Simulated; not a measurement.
All-electron atom: No XVI in [Hg] 5f7. All-electron calculation, scalar-relativistic Kohn-Sham, r2SCAN, spin-polarised, spherical densities, finite nucleus; open shells are filled with parallel spins first (spin-orbit coupling, left out, can overturn this in heavy ions); meta-GGA in the generalised Kohn-Sham scheme; Fermi nuclear charge, rms radius 5.9 fm (estimated from 0.836 A^(1/3) + 0.57 fm). Program: a radial shooting solver on a logarithmic mesh with Libxc functionals.

Unscreened Slater integrals over Kohn-Sham orbitals (eV). They are taken over the spin-up orbitals.

integral,value
"F0(5f,5f)",29.934
"F2(5f,5f)",15.582
"F4(5f,5f)",10.498
"F6(5f,5f)",7.8415
"F0(5f,6s)",25.624
"G3(5f,6s)",6.7203
"F0(5f,5d)",32.252
"F2(5f,5d)",16.578
"F4(5f,5d)",11.141
"G1(5f,5d)",20.516
"G3(5f,5d)",12.972
"G5(5f,5d)",9.3813
"F0(5f,5p)",33.656
"F2(5f,5p)",16.612
"G2(5f,5p)",14.860
"G4(5f,5p)",10.245
"F0(6s,6s)",23.308
"F0(6s,5d)",26.841
"G2(6s,5d)",4.7870
"F0(6s,5p)",27.528
"G1(6s,5p)",2.8745
"F0(5d,5d)",35.331
"F2(5d,5d)",18.800
"F4(5d,5d)",12.918
"F0(5d,5p)",37.280
"F2(5d,5p)",19.677
"G1(5d,5p)",24.695
"G3(5d,5p)",15.675
"F0(5p,5p)",39.712
"F2(5p,5p)",21.436

Derived for the open shells (J is the average intra-shell exchange parameter used in DFT+U). 5f: F4/F2 = 0.674, F6/F2 = 0.503, J = (286 F2 + 195 F4 + 250 F6)/6435 = 1.315 eV.

Run time: the run behind this needed 0.28 s on one thread (processor not recorded).
